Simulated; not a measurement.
Gas-phase electronic energies from the program, PBE0-D4/def2-TZVP geometries. CCSD(T)/CBS adds triple-zeta CCSD(T) − MP2 to the extrapolated MP2 energy (def2 sets, frozen cores). Functionals use def2-TZVPP. B3LYP here is the variant with VWN-RPA as its local correlation; programs differ in this. Each species was taken in one conformer, which may not be the lowest.

Reaction (formal exchange of groups at a C–Si bond): `C[SiH](S)O[SiH3]` + `O=C1C[SiH2]1` → `CC1[SiH2]C1=O` + `[SiH3]O[SiH2]S`

| level | ΔE (kJ/mol) |
| --- | --- |
| B3LYP-D4 | 48.9 |
| r2SCAN | 50.2 |
| SCS-MP2/def2-TZVPP | 46.4 |
| CCSD/def2-TZVPP | 50.1 |

(1) What does CCSD(T)/CBS give? (Estimate.)

Largest T1 diagnostic among the species: 0.017.

Results:

(1) The calculation gave: +50.3 kJ/mol. The listed levels differ from it by -1.4, -0.1, -3.9, -0.2 kJ/mol.

From PBE to PBE0 (25 % exact exchange), in def2-TZVPP and without D4, ΔE moves by +3.1 kJ/mol.

CCSD(T)/CBS has its own doubt, a few kJ/mol and more with outer-core shells, so smaller differences from it don't rank the levels.

Wall-clock times of runs on species here (8 to 13 atoms): PBE0-D4/def2-TZVPP single point (4 runs), 2.8 to 6.5 s each; CCSD(T)/def2-TZVPP single point (4 runs), 53 s to 6.6 min each. They ran on 2 to 4 threads of Arm Neoverse V1 or Intel Xeon Platinum 8559C. The hosts were shared, and the program was a development build.
